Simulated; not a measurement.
The numbers below are computed, except where a source is named.
W LXX, configuration [He] 2s1 2p1 3d1 (not the ground configuration). Code: a radial shooting solver on a logarithmic mesh with Libxc functionals. Model: Dirac Kohn-Sham, BP86, spin-unpolarised, spherical densities, finite nucleus; open shells are shared between the two j in proportion to 2j + 1; Fermi nuclear charge, rms radius 5.3658 fm.

Unscreened Slater integrals over Kohn-Sham orbitals (cm^-1). Large and small components are both included. Empty in this configuration: 3s1/2.

integral           value
F0(3d5/2,3d5/2)  1348700
F2(3d5/2,3d5/2)   708170
F4(3d5/2,3d5/2)   460900
F0(3d5/2,3d3/2)  1364700
F2(3d5/2,3d3/2)   712650
G2(3d5/2,3d3/2)   695020
G4(3d5/2,3d3/2)   452100
F0(3d5/2,2p3/2)  1676100
F2(3d5/2,2p3/2)   566550
G1(3d5/2,2p3/2)   562830
G3(3d5/2,2p3/2)   326930
F0(3d5/2,2p1/2)  1693700
G3(3d5/2,2p1/2)   268390
F0(3d5/2,3s1/2)  1213400
G2(3d5/2,3s1/2)   438100
F0(3d3/2,3d3/2)  1381500
F2(3d3/2,3d3/2)   718210
F0(3d3/2,2p3/2)  1717800
F2(3d3/2,2p3/2)   596570
G1(3d3/2,2p3/2)   565520
G3(3d3/2,2p3/2)   328290
F0(3d3/2,2p1/2)  1738000
G1(3d3/2,2p1/2)   505760
F0(3d3/2,3s1/2)  1224600
G2(3d3/2,3s1/2)   428990
F0(2p3/2,2p3/2)  2946400
F2(2p3/2,2p3/2)  1411300
F0(2p3/2,2p1/2)  3109300
G2(2p3/2,2p1/2)  1369400
F0(2p3/2,3s1/2)  1482400
G1(2p3/2,3s1/2)   156730
F0(2p1/2,2p1/2)  3313500
F0(2p1/2,3s1/2)  1514500
G1(2p1/2,3s1/2)   161190
F0(3s1/2,3s1/2)  1138100

The run behind this needed 0.05 s of wall time on one thread (processor not recorded).
